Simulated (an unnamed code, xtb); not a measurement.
One start, two levels: Ge(OH)4 (intended: SMILES [OH][Ge]([OH])([OH])[OH]), bond O3-H7 stretched by 1.4 A.

```xyz
9

O     -1.5980    -0.1744    -0.6566
Ge     0.0270    -0.1211    -0.0860
O      0.1634    -0.1298     1.6313
O      0.8392    -1.5264    -0.6671
O      0.6977     1.3531    -0.6596
H     -2.0368    -1.0213    -0.6093
H     -0.0530     1.9713     2.6751
H      1.4629    -1.9208    -0.0594
H      0.4973     1.5692    -1.5683
```
Charge 0, spin multiplicity 1.

With GFN2-xTB (xtb 6.7.1) the first stationary point (minimum) lies 120.2 kcal/mol below the start; the intended bonds are there; point group S4.

### Question
What does B3LYP (VWN5)/def2-TZVP, restricted (unnamed code) give from the same start?

### Answer
The same connectivity: the first stationary point (minimum) lies 143.3 kcal/mol below the start; the intended bonds are there; point group S4.
Bond lengths (Å): O1–Ge2 1.767, O1–H6 0.964, Ge2–O3 1.767, Ge2–O4 1.767, Ge2–O5 1.767, O3–H7 0.964, O4–H8 0.964, O5–H9 0.964; angles (°): Ge2–O1–H6 112.3, O1–Ge2–O3 116.3, O1–Ge2–O4 106.1, O1–Ge2–O5 106.2, O3–Ge2–O4 106.2, O3–Ge2–O5 106.1, O4–Ge2–O5 116.3, Ge2–O3–H7 112.3, Ge2–O4–H8 112.4, Ge2–O5–H9 112.3.  Bonds are judged by distance (1.2 times the sum of covalent radii, 1.32 for bridging hydrogen, 1.5 where pieces are held stiffly; atoms across a flat four-ring of two O, N, S or halogen bridges, and doubly bridged s-block atoms, are not joined).
